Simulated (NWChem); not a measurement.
System: GaH₅O; SMILES of its parts O.[GaH3]

The following NWChem deck was run.

```
start job
memory heap 200 mb stack 900 mb global 1100 mb
geometry units angstroms noautoz
  Ga    -0.026095    -0.492659     0.019269
  H      1.469857    -0.569925    -0.493681
  H     -0.274694    -0.584118     1.580348
  H     -1.196826    -0.850317    -0.967605
  O     -0.117312     1.686126    -0.043594
  H      0.734099     2.041879    -0.327963
  H     -0.266131     2.034692     0.844481
end
basis spherical
  * library def2-tzvp
end
dft
  xc r2scan0
  iterations 150
  mulliken
end
task dft energy
```

All runs use the structure optimised with PBE0/def2-SVP.

Question: Predict the main results of this run. (r2SCAN0/def2-TZVP.) Quantities: energy (Ha); highest occupied level (eV); orbital gap (eV); dipole (D).

Answer: 
```json
{
 "energy (Ha)": "-2003.01",
 "highest occupied level (eV)": "-7.95",
 "orbital gap (eV)": "7.68",
 "dipole (D)": "4.00"
}
```
